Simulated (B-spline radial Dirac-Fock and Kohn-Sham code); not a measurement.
## Energy-loss ionisation edge M4 of Rn

System: atomic radon, [Xe] 4f14 5d10 6s2 6p6. Calculated with a radial finite-basis atomic code, using the first Born approximation with generalised oscillator strengths from a Dirac-Hartree-Slater potential (longitudinal and transverse terms; continuum final states only, so no white lines or fine structure). The edge is taken at 3022.0 eV (tabulated value).

Partial cross sections σ(β, Δ) in barn, integrated over a window Δ above the edge and up to the collection semi-angle β, for parallel illumination:

```tsv
E₀ (kV)	β (mrad)	Δ = 25 eV	Δ = 50 eV	Δ = 100 eV	Δ = 200 eV	Δ = 300 eV
60	50	?	?	?	?	?
80	100	61.6	118	213	383	535
100	10	5.77	11.0	19.6	34.4	46.9
100	50	41.2	78.8	142	253	351
100	100	57.5	110	200	359	502
120	5	1.95	3.72	6.63	11.6	15.8
120	50	40.8	78.2	141	252	350
120	100	54.2	104	188	339	474
200	5	3.44	6.55	11.7	20.4	27.9
200	20	22.2	42.5	76.3	135	187
200	50	38.8	74.3	134	241	336
200	100	45.7	87.7	159	287	402
300	10	13.9	26.5	47.6	84.1	116
300	20	24.7	47.3	85.2	152	210
```

Q: Give the row for 60 kV and 50 mrad.

A: 39.7 b for 25 eV, 75.9 b for 50 eV, 136 b for 100 eV, 242 b for 200 eV, 334 b for 300 eV.
